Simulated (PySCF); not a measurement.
# Molecular orbitals of ThC

ωB97X at R = 1.977 Å; basis Th ANO-RCC-VDZP, C ANO-RCC-VDZP; spin-free X2C with a Gaussian nucleus; PySCF 2.14. State: triplet, about 0.3 electrons in the 5f shell (Mulliken). Only the outer orbitals are listed, counted within each symmetry.

```tsv
spin	orbital	occ.	ε (eV)	on Th (%)	main shells (%)
α	16σ	1	-28.01	88	88 Th p
α	9π	1	-27.03	99	99 Th p
α	9π	1	-27.03	99	99 Th p
α	17σ	1	-15.11	34	65 C s, 16 Th d, 8 Th p
α	18σ	1	-7.63	40	51 C p, 33 Th d, 9 C s
α	10π	1	-7.57	49	50 C p, 41 Th d
α	10π	1	-7.57	49	50 C p, 41 Th d
α	19σ	1	-6.09	99	82 Th s, 11 Th p
α	5δ	0	0.59	100	98 Th d
α	5δ	0	0.59	100	98 Th d
α	11π	0	0.66	98	79 Th p, 16 Th d
β	16σ	1	-27.37	88	89 Th p, 8 C s
β	9π	1	-26.85	99	99 Th p
β	9π	1	-26.85	99	99 Th p
β	17σ	1	-13.45	41	58 C s, 18 Th d, 11 Th s
β	10π	1	-7.12	57	50 Th d, 42 C p
β	10π	1	-7.12	57	50 Th d, 42 C p
β	18σ	0	-1.03	99	80 Th s, 13 Th p
β	19σ	0	-0.11	78	39 Th d, 36 Th p, 21 C p
β	5δ	0	0.52	100	98 Th d
```

Q: Which are the highest filled and the lowest empty level, where do they sit, and how wide is the gap?

A: Highest filled α 19σ at -6.09 eV (in %: 82 Th s, 11 Th p); lowest empty β 18σ at -1.03 eV (in %: 80 Th s, 13 Th p); the gap at ωB97X is 5.06 eV.

| Item | Value |
| --- | --- |
| bond order (Mayer) | 3.20 |
| ⟨S²⟩ | 2.022 |
| charge on Th (Mulliken, basis-dependent) | 0.03 |
| charge on Th (Löwdin, basis-dependent) | 0.20 |
| dipole moment (positive dipole means Th(−)C(+)) | -5.51 D |

These are scalar-relativistic numbers at best; spin–orbit coupling would shift them, the dissociation energy most. With d or f electrons several states lie close, and the lowest PBE0 determinant need not be the measured ground state.
